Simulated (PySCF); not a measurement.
Two-component Hartree-Fock for Ra⁴⁶⁺ (radium, charge +46)

Start: [Kr] 4d6; 4d3/2 filled at m_j = -3/2, -1/2, +1/2, +3/2; 4d5/2 filled at m_j = +3/2, +5/2. Calculated with PySCF 2.14 in an even-tempered Gaussian basis (16 s from 6.3 bohr⁻², ratio 2.8; 14 p from 8.2 bohr⁻², ratio 2.8; 9 d from 8.2 bohr⁻², ratio 2.8; 3 f from 33 bohr⁻², ratio 3): generalised Hartree-Fock with the X2C-1e Hamiltonian and a Gaussian nucleus; one run each with spin-orbit coupling (SO) switched off, then screened by Boettger's factors.

```json
{"spinor shell": "1s1/2", "electrons": "2", "ε, spin-free (eV)": "-106748.5", "ε, screened SO (eV)": "-106686.2", "weight of nominal j (screened SO)": "1.000", "rms radius, screened SO (bohr)": "0.0163"}
{"spinor shell": "2s1/2", "electrons": "2", "ε, spin-free (eV)": "-21587.5", "ε, screened SO (eV)": "-21566.2", "weight of nominal j (screened SO)": "1.000", "rms radius, screened SO (bohr)": "0.0661"}
{"spinor shell": "2p1/2", "electrons": "2", "ε, spin-free (eV)": "-18575.4", "ε, screened SO (eV)": "-20827.1", "weight of nominal j (screened SO)": "1.000", "rms radius, screened SO (bohr)": "0.0556"}
{"spinor shell": "2p3/2", "electrons": "4", "ε, spin-free (eV)": "-18575.4", "ε, screened SO (eV)": "-17743.1", "weight of nominal j (screened SO)": "1.000", "rms radius, screened SO (bohr)": "0.0646"}
{"spinor shell": "3s1/2", "electrons": "2", "ε, spin-free (eV)": "-7039.2", "ε, screened SO (eV)": "-7031.1", "weight of nominal j (screened SO)": "1.000", "rms radius, screened SO (bohr)": "0.167"}
{"spinor shell": "3p1/2", "electrons": "2", "ε, spin-free (eV)": "-6173.9", "ε, screened SO (eV)": "-6700.3", "weight of nominal j (screened SO)": "1.000", "rms radius, screened SO (bohr)": "0.159"}
{"spinor shell": "3p3/2", "electrons": "4", "ε, spin-free (eV)": "-6173.9", "ε, screened SO (eV)": "-5971.8", "weight of nominal j (screened SO)": "1.000", "rms radius, screened SO (bohr)": "0.176"}
{"spinor shell": "3d3/2", "electrons": "4", "ε, spin-free (eV)": "-5367.2", "ε, screened SO (eV)": "-5457.0", "weight of nominal j (screened SO)": "1.000", "rms radius, screened SO (bohr)": "0.153"}
{"spinor shell": "4s1/2", "electrons": "2", "ε, spin-free (eV)": "-3127.0", "ε, screened SO (eV)": "-3123.8", "weight of nominal j (screened SO)": "1.000", "rms radius, screened SO (bohr)": "0.347"}
{"spinor shell": "4p1/2", "electrons": "2", "ε, spin-free (eV)": "-2807.0", "ε, screened SO (eV)": "-2983.6", "weight of nominal j (screened SO)": "1.000", "rms radius, screened SO (bohr)": "0.345"}
{"spinor shell": "4p3/2", "electrons": "4", "ε, spin-free (eV)": "-2807.0", "ε, screened SO (eV)": "-2737.3", "weight of nominal j (screened SO)": "1.000", "rms radius, screened SO (bohr)": "0.377"}
{"spinor shell": "4d3/2", "electrons": "4", "ε, spin-free (eV)": "-2503.0", "ε, screened SO (eV)": "-2526.1", "weight of nominal j (screened SO)": "0.995", "rms radius, screened SO (bohr)": "0.358"}
{"spinor shell": "4d5/2", "electrons": "2", "ε, spin-free (eV)": "-2503.0", "ε, screened SO (eV)": "-2479.1", "weight of nominal j (screened SO)": "0.995", "rms radius, screened SO (bohr)": "0.366"}
```

Problem. Where does 3d5/2 lie, and what is the 3d spin-orbit splitting (screened SO)?

Solution. At -5300.2 eV, 156.86 eV above 3d3/2.

| quantity | spin-free | screened SO |
| --- | --- | --- |
| E (hartree) | -23520.91830 | -23585.23557 |
| M_J | 4 | 4 |
| ⟨J²⟩ | 20.000 | 20.004 |
| ⟨L²⟩ | 6.000 | 13.383 |
| ⟨S²⟩ | 6.000 | 2.911 |

Each row is a mean over spinors that exchange with the open shell spreads, by up to 25.688 eV (4p3/2).

Breit and QED terms are absent; they matter most for the inner s and p1/2 levels.

Densities and radii are taken from the X2C orbitals without a picture-change correction, which distorts them close to the nucleus.

Without spin-orbit coupling the j labels of p, d and f shells carry no meaning; the spin-free column gives the mean over the occupied spinors of each nl shell.

Time and hardware: of two timed runs behind this, the shorter took 7.8 s of wall time and the longer 21 s, on one thread of Arm Neoverse V1. The hosts were shared with other jobs, which can slow a run. Work shared with other runs, such as the integrals, isn't counted.
